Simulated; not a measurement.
Relaxation of [W(O)2F2]+ (intended: bonds W1–O2, W1–O3, W1–F4, W1–F5; all coordinates scaled by 1.25). Method: PBE/def2-TZVP with def2 ECPs, unrestricted.

Input:
```yaml
crystal:
  periodic: [false, false, false]
  atoms:
    - { symbol: W, position_ang: [0.1172, -0.0266, 0.039] }
    - { symbol: O, position_ang: [1.6888, -0.4921, -1.2821] }
    - { symbol: O, position_ang: [0.6742, -0.046, 2.069] }
    - { symbol: F, position_ang: [-0.8172, 1.9934, -0.5126] }
    - { symbol: F, position_ang: [-1.6628, -1.4286, -0.3132] }
basis:
  gaussian: { orbitals: def2-TZVP }
hamiltonian:
  xc: pbe
total_charge: 1
magnetization:
  spin_polarized: true
  initial_magnetization: 1
relax:
  f_tol: 0.004
  max_steps: 150
  escape_saddle: false
```

Output:

```
[...]
integrals: 0.07 GiB planned
938 factors; their error is unknown
mean field: 0.60 GiB planned
mean field evaluation 1: about -11282.3154 eV, gradient 1.1e2 eV
mean field evaluation 2: about -10474.9233 eV, gradient 4.0e2 eV
mean field evaluation 4: about -10781.5669 eV, gradient 2.9e2 eV
mean field evaluation 8: about -11336.8978 eV, gradient 6.3e-1 eV
mean field evaluation 16: about -11336.9039 eV, gradient 2.0e-5 eV
mean field evaluation 32: about -11336.1910 eV, gradient 7.8e0 eV
mean field evaluation 64: about -11335.9210 eV, gradient 1.3e0 eV
mean field -11336.90391444 eV, -416.6235344262 hartree, gradient 2.0e-5 eV, S^2 0.964853; 10 other end points of the search recorded, 0 dependent functions left out
the calculation of the forces begins
reference -11336.90394822 eV, -416.6235356678 hartree; 24, 23 occupied and 140, 141 virtual orbitals, 938 factors
relax step   1: F+E_penalty+E_count = -11336.90391444 eV  Δ(F+E_penalty+E_count) = +0.000e0 eV  max|allowed force component| = 6.830e0 eV/Å  Δτ_max = 0.0000 Å  (342 SCF iters, accepted)
these checks for a lower state are left out or cut short: starts, cluster_reference, orbital_swaps, neighbouring_geometries, increment
integrals: 0.07 GiB planned
938 factors; their error is unknown
mean field: 0.62 GiB planned
mean field -11341.55854277 eV, -416.7945888624 hartree, gradient 1.6e-5 eV, S^2 0.807996; 0 other end points of the search recorded, 0 dependent functions left out
the calculation of the forces begins
reference -11341.55857849 eV, -416.7945901749 hartree; 24, 23 occupied and 140, 141 virtual orbitals, 938 factors
relax step   2: F+E_penalty+E_count = -11341.55854277 eV  Δ(F+E_penalty+E_count) = -4.655e0 eV  max|allowed force component| = 5.776e0 eV/Å  Δτ_max = 0.1949 Å  (54 SCF iters, accepted)
these checks for a lower state are left out or cut short: starts, cluster_reference, orbital_swaps, neighbouring_geometries, increment
integrals: 0.07 GiB planned
938 factors; their error is unknown
mean field: 0.65 GiB planned
mean field -11344.65049688 eV, -416.9082160801 hartree, gradient 2.2e-5 eV, S^2 0.772054; 0 other end points of the search recorded, 0 dependent functions left out
the calculation of the forces begins
reference -11344.65053492 eV, -416.9082174781 hartree; 24, 23 occupied and 140, 141 virtual orbitals, 938 factors
relax step   3: F+E_penalty+E_count = -11344.65049688 eV  Δ(F+E_penalty+E_count) = -3.092e0 eV  max|allowed force component| = 1.521e0 eV/Å  Δτ_max = 0.1950 Å  (46 SCF iters, accepted)
these checks for a lower state are left out or cut short: starts, cluster_reference, orbital_swaps, neighbouring_geometries, increment
integrals: 0.07 GiB planned
938 factors; their error is unknown
mean field: 0.66 GiB planned
mean field evaluation 96: about -11344.8227 eV, gradient 1.3e-1 eV
mean field -11344.82296044 eV, -416.9145539991 hartree, gradient 3.5e-5 eV, S^2 0.768932; 0 other end points of the search recorded, 0 dependent functions left out
the calculation of the forces begins
reference -11344.82299876 eV, -416.9145554071 hartree; 24, 23 occupied and 140, 141 virtual orbitals, 938 factors
relax step   4: F+E_penalty+E_count = -11344.82296044 eV  Δ(F+E_penalty+E_count) = -1.725e-1 eV  max|allowed force component| = 7.700e-1 eV/Å  Δτ_max = 0.0986 Å  (44 SCF iters, accepted)
these checks for a lower state are left out or cut short: starts, cluster_reference, orbital_swaps, neighbouring_geometries, increment
integrals: 0.07 GiB planned
938 factors; their error is unknown
mean field: 0.66 GiB planned
mean field -11344.84635456 eV, -416.9154137172 hartree, gradient 1.9e-5 eV, S^2 0.769927; 0 other end points of the search recorded, 0 dependent functions left out
the calculation of the forces begins
reference -11344.84639273 eV, -416.9154151198 hartree; 24, 23 occupied and 140, 141 virtual orbitals, 938 factors
relax step   5: F+E_penalty+E_count = -11344.84635456 eV  Δ(F+E_penalty+E_count) = -2.339e-2 eV  max|allowed force component| = 3.318e-2 eV/Å  Δτ_max = 0.0307 Å  (40 SCF iters, accepted)
these checks for a lower state are left out or cut short: starts, cluster_reference, orbital_swaps, neighbouring_geometries, increment
integrals: 0.07 GiB planned
938 factors; their error is unknown
mean field: 0.66 GiB planned
mean field -11344.84687696 eV, -416.9154329149 hartree, gradient 2.0e-5 eV, S^2 0.770014; 0 other end points of the search recorded, 0 dependent functions left out
the calculation of the forces begins
reference -11344.84691511 eV, -416.9154343169 hartree; 24, 23 occupied and 140, 141 virtual orbitals, 938 factors
relax step   6: F+E_penalty+E_count = -11344.84687696 eV  Δ(F+E_penalty+E_count) = -5.224e-4 eV  max|allowed force component| = 1.130e-2 eV/Å  Δτ_max = 0.0074 Å  (38 SCF iters, accepted)
these checks for a lower state are left out or cut short: starts, cluster_reference, orbital_swaps, neighbouring_geometries, increment
integrals: 0.07 GiB planned
938 factors; their error is unknown
mean field: 0.66 GiB planned
mean field -11344.84688399 eV, -416.9154331734 hartree, gradient 2.3e-5 eV, S^2 0.769996; 0 other end points of the search recorded, 0 dependent functions left out
the calculation of the forces begins
reference -11344.84692214 eV, -416.9154345754 hartree; 24, 23 occupied and 140, 141 virtual orbitals, 938 factors
relax step   7: F+E_penalty+E_count = -11344.84688399 eV  Δ(F+E_penalty+E_count) = -7.033e-6 eV  max|allowed force component| = 1.937e-3 eV/Å  Δτ_max = 0.0007 Å  (39 SCF iters, accepted)
integrals: 0.07 GiB planned
938 factors; their error is unknown
mean field: 0.66 GiB planned
mean field evaluation 128: about -11309.2775 eV, gradient 9.1e1 eV
mean field evaluation 160: about -11343.5864 eV, gradient 5.6e-2 eV
mean field -11344.84688399 eV, -416.9154331734 hartree, gradient 2.5e-5 eV, S^2 0.769996; 6 other end points of the search recorded, 0 dependent functions left out
the calculation of the forces begins
reference -11344.84692214 eV, -416.9154345754 hartree; 24, 23 occupied and 140, 141 virtual orbitals, 938 factors
Total energy: -11344.84692214 eV, -416.9154345754 hartree
Atom 0 at    -0.069524     0.015862    -0.023130 Å, force     0.001702    -0.000428    -0.000173 eV/Å
Atom 1 at     1.378797    -0.394130    -0.916648 Å, force     0.000667    -0.000152     0.000178 eV/Å
Atom 2 at     0.622086    -0.061445     1.583001 Å, force     0.000865    -0.000158     0.000943 eV/Å
Atom 3 at    -0.596549     1.713205    -0.408592 Å, force    -0.001296     0.001653    -0.000549 eV/Å
Atom 4 at    -1.334610    -1.273392    -0.234531 Å, force    -0.001937    -0.000915    -0.000399 eV/Å
Dipole moment:    -0.063569     0.014475    -0.021181 e Å
```

Vibrations at the relaxed geometry, end of the output:

```
integrals: 0.07 GiB planned
938 factors; their error is unknown
mean field: 0.66 GiB planned
mean field -11344.84687558 eV, -416.9154328643 hartree, gradient 1.6e-6 eV, S^2 0.769996; 0 other end points of the search recorded, 0 dependent functions left out
the calculation of the forces begins
reference -11344.84691373 eV, -416.9154342662 hartree; 24, 23 occupied and 140, 141 virtual orbitals, 938 factors
Total energy: -11344.84692215 eV, -416.9154345754 hartree
Atom 0 at    -0.069524     0.015862    -0.023130 Å, force     0.001700    -0.000430    -0.000162 eV/Å
Atom 1 at     1.378797    -0.394130    -0.916648 Å, force     0.000668    -0.000155     0.000175 eV/Å
Atom 2 at     0.622086    -0.061445     1.583001 Å, force     0.000863    -0.000159     0.000937 eV/Å
Atom 3 at    -0.596549     1.713205    -0.408592 Å, force    -0.001298     0.001656    -0.000550 eV/Å
Atom 4 at    -1.334610    -1.273392    -0.234531 Å, force    -0.001933    -0.000913    -0.000400 eV/Å
Dipole moment:    -0.063569     0.014475    -0.021181 e Å
Vibrations: 183.53 191.75 235.17 238.84 240.70 553.69 753.52 763.02 942.97 cm⁻¹, zero-point energy 0.254366 eV
```

Outcome: the intended bonds are there; minimum. Spin–orbit coupling is left out, which matters for heavy atoms. The multiplicity was held at 2; other spin states were not compared, and one may lie lower. <S²> = 0.77. Bonds are judged by distance (1.2 times the sum of covalent radii, 1.32 for bridging hydrogen, 1.5 where pieces are held stiffly; atoms across a flat four-ring of two O, N, S or halogen bridges, and doubly bridged s-block atoms, are not joined).
